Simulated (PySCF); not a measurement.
Static response to an electric field

Species: C₄H₈Cl₂OSi.
Geometry (GFN2-xTB, Å), atoms numbered from 1 in this order:
```
atom  x, y, z in Å
C1     3.2529   -0.3319    0.4644
C2     2.4086   -1.0518   -0.2483
O3     1.0764   -0.8454   -0.3509
Si4    0.0504    0.2588    0.2478
Cl5    0.5297    2.1204   -0.3677
C6    -1.6085   -0.2780   -0.5015
C7    -2.6961    0.7328   -0.2172
Cl8   -4.2616    0.1962   -0.8969
H9     4.2985   -0.5723    0.4839
H10    2.9251    0.5154    1.0396
H11    2.7207   -1.9054   -0.8371
H12    0.0454    0.2639    1.7089
H13   -1.9038   -1.2453   -0.0953
H14   -1.5130   -0.4089   -1.5810
H15   -2.4770    1.6982   -0.6714
H16   -2.8554    0.8624    0.8525
```

Level: PBE0/def2-SVPD (PySCF), static field, nuclei fixed, core orbitals frozen in the response. The polarisability tensor in these axes (au):

```
x   132.47   1.11  10.55
y     1.11  94.50   2.32
z    10.55   2.32  85.10
```

**Question.** Give the principal values, the mean and the anisotropy Δα = √{½[(α1 − α2)² + (α2 − α3)² + (α1 − α3)²]}.

**Answer.** Principal values 82.51, 94.79 and 134.78 au; mean 104.03 au = 15.41 Å³ = 17.15 × 10⁻⁴⁰ C²·m²/J; Δα = 47.34 au (46 % of the mean).

**Question.** What is the dipole moment, and where does it point?

**Answer.** (1.80, -0.53, 1.05) D, 2.15 D in size, pointing from the negative to the positive side. Measured along this direction, the outermost atoms are Cl8 at the negative end and H9 at the positive end.

**Question.** What molar refraction does this α imply?

**Answer.** Lorentz–Lorenz: R = (4π/3)N_A α = 2.5225 cm³/(mol·Å³) × 15.41 Å³ = 38.9 cm³/mol, in the limit of long wavelengths.

**Question.** Traceless (Buckingham) quadrupole moment about the centre of nuclear charge: eigenvalues?

**Answer.** -8.27, 1.50, 6.78 D·Å. The values depend on the origin, since the dipole doesn't vanish. The electronic extent ⟨r²⟩ about the same centre is 2411 bohr², a root-mean-square distance of 2.77 Å for the 88 electrons.

**Question.** In a dilute gas of rigid molecules at 350 K, how does the orientational term μ²/3kT compare with the electronic polarisability?

**Answer.** In Gaussian units μ²/3kT = 31.93 Å³ against 15.41 Å³, a ratio of 2.07; the Debye molar polarisation (4π/3)N_A(α + μ²/3kT) is 119.4 cm³/mol, leaving out the vibrational part.

The structure is a single GFN2-xTB conformer in the gas phase; no vibrational or solvent corrections.

Time and hardware: the TDDFT PBE0/def2-SVPD run behind this (16 atoms in its input) needed 2.1 min (wall time) on one thread of Arm Neoverse V1, with a peak memory of 1 GiB. The host was shared with other jobs, which can slow a run.
